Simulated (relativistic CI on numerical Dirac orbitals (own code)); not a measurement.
Np LXV: sensitivity of the levels to the model

Base calculation: Dirac-Coulomb-Breit CI, orbitals from a KLI potential per configuration, model QED, unscaled Slater integrals.

CI space (outside the closed core [Ar]): 3d¹⁰4s, 3d¹⁰4p, 3d¹⁰4d, 3d¹⁰4f, 3d¹⁰5s, 3d¹⁰5p, 3d¹⁰5d, 3d¹⁰5f, 3d¹⁰5g, 3d⁹4p², 3d⁹4s², 3d¹⁰6s, 3d⁸4s4p², 3d¹⁰6p, 3d⁹4p4d, 3d¹⁰6d, 3d¹⁰6f, 3d⁹4p4f, 3d⁹4s4p, 3d⁸4s4d², 3d⁹4d², 3d¹⁰7s, 3d⁹4d4f, 3d⁸4s4f², 3d⁹4s4d, 3d⁹4f², 3d¹⁰8s, 3d⁹4s4f, 3d⁸4s²4p, 3d⁹4s5s, 3d⁸4s²4d, 3d⁹4s5p, 3d⁸4s²4f, 3d⁸4s4p4d, 3d⁹4s5d, 3d⁹4s5f. Levels of other configurations are missing.

Variants: (1) QED terms removed; (2) one mean potential for all configurations. Shifts of the energy above 3d¹⁰4s ²S1/2, in eV, for the lowest level and the first level of each name with at least 55 % of one term (blank where a level changes its place among those of its configuration and J or its character, or is not in the variant):

```
        Level     Base   Δ(1)   Δ(2)
 3d¹⁰4s ²S1/2     0.00   0.00   0.00
3d¹⁰4p ²P°1/2   151.47  +3.29  +0.01
3d¹⁰4p ²P°3/2   494.12  +3.17  +0.01
 3d¹⁰4d ²D3/2   709.79  +3.97  -0.08
 3d¹⁰4d ²D5/2   779.82  +3.81  -0.08
3d¹⁰4f ²F°5/2  1005.49  +3.97  -0.35
3d¹⁰4f ²F°7/2  1026.48  +3.90  -0.35
 3d¹⁰5s ²S1/2  1887.07  +2.02  -0.44
3d¹⁰5p ²P°1/2  1960.40  +3.57  -0.38
3d¹⁰5p ²P°3/2  2123.56  +3.50  -0.39
 3d¹⁰5d ²D3/2  2227.70  +3.89  -0.43
 3d¹⁰5d ²D5/2  2262.11  +3.82  -0.43
3d¹⁰5f ²F°5/2  2363.24  +3.90  -0.54
3d¹⁰5f ²F°7/2  2374.96  +3.86  -0.54
 3d¹⁰5g ²G7/2  2430.17  +3.86  -0.68
 3d¹⁰5g ²G9/2  2435.36  +3.84  -0.67
 3d⁹4s² ²D5/2  2739.13  -3.99  -0.76
 3d¹⁰6s ²S1/2  2835.01  +2.84  -0.51
3d¹⁰6p ²P°1/2  2875.98  +3.69  -0.44
 3d⁹4s² ²D3/2  2937.29  -4.44  -0.49
3d¹⁰6p ²P°3/2  2966.42  +3.65  -0.48
 3d¹⁰6d ²D3/2  3024.51  +3.87  -0.49
```

At this charge energies of transitions that change n are usually good to better than 1 %, and those within a shell (Δn = 0) to a few per cent.

Ionisation energy from one configuration of each of the two ions, the ground ones as tabulated or assumed: base 4744.43 eV; QED terms removed 4748.31 eV. The NIST ASD value (theoretical) is 4744 ± 24 eV.

LS names give the leading component of a level, which can be under half, so a name can repeat, a term be missing and a line seem to break the LS rules.

Run times: 3 timed runs behind this needed 2.9 to 4.7 s of wall time each, on one thread (processor not recorded).
